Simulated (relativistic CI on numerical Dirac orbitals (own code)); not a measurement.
# The 94-electron sequence from Pu to Lr⁹⁺

Computed by Dirac-Coulomb-Breit CI, separate exchange-only KLI orbitals for each configuration, model QED (radiative potential, 1s self-energy scaled to tabulated hydrogen-like ionisation energies), unscaled Slater integrals (own radial code, finite nucleus).

Configurations in the expansion (outside the closed core [Xe] 4f14 5d10 6p6): 5f⁸6s², 5f¹⁰, 5f⁹6s. The list is cut by size and lacks configurations that can hold low levels.

Energies above each ion's lowest level, in cm⁻¹. Levels are followed by their leading LS label, which can pass from one level to another where the coupling changes.

| Ion | 5f⁸6s² ⁷F6 | 5f⁸6s² ⁷F5 | 5f⁸6s² ⁷F4 | 5f⁸6s² ⁷F3 | 5f⁸6s² ⁷F2 |
| --- | --- | --- | --- | --- | --- |
| Pu | 0.0 | 1410.3 | 1960.0 | 2431.7 | 2793.9 |
| Am⁺ | 0.0 | 2761.5 | 3468.2 | 4779.3 | 5413.5 |
| Cm²⁺ | 0.0 | 3614.6 | 4337.0 | 6166.2 | 6955.0 |
| Bk³⁺ | 0.0 | 4527.6 | 5067.8 | 7523.3 | 8402.5 |
| Cf⁴⁺ | 0.0 | 5536.1 | 5688.8 | 8928.5 | 9822.7 |
| Es⁵⁺ | 0.0 | 6660.0 | 6196.3 | 10411.1 | 11216.3 |
| Fm⁶⁺ | 0.0 | 7915.5 | 6587.3 | 11991.3 | 12567.5 |
| Md⁷⁺ | ? | ? | ? | ? | ? |
| No⁸⁺ | 0.0 | 10883.1 | 7042.5 | 15515.7 | 15065.5 |
| Lr⁹⁺ | 0.0 | 12625.1 | 31848.0 | 17494.8 | 16185.9 |

Question: Fill in the row of Md⁷⁺.

Answer: 5f⁸6s² ⁷F6 0.0, 5f⁸6s² ⁷F5 9318.1, 5f⁸6s² ⁷F4 6865.7, 5f⁸6s² ⁷F3 13687.0, 5f⁸6s² ⁷F2 13856.2 (cm⁻¹).

The lowest level keeps the configuration 5f⁸6s² and J = 6 throughout.

Between Z = 100 and 103 the energy of 5f⁸6s² ⁷F5 follows a local power law Z^15.8. For orientation: electrostatic splittings inside a shell grow about linearly with the screened charge, excitations that change n as its square, and fine structure as its fourth power; written in Z itself the exponents are larger, since the screened charge grows faster in proportion.

For Pu NIST ASD gives another ground level, 5f6 7s2 7F0.

For Am⁺ NIST ASD gives another ground level, 5f7 7s 9S°4.

The members near neutrality are the least accurate: they can be off by several eV, miss lower levels of configurations outside the list, or start from a wrong lowest level.

Cost: 10 timed runs behind this needed 0.56 to 0.9 s of wall time each (median 0.59 s), on one thread (processor not recorded).
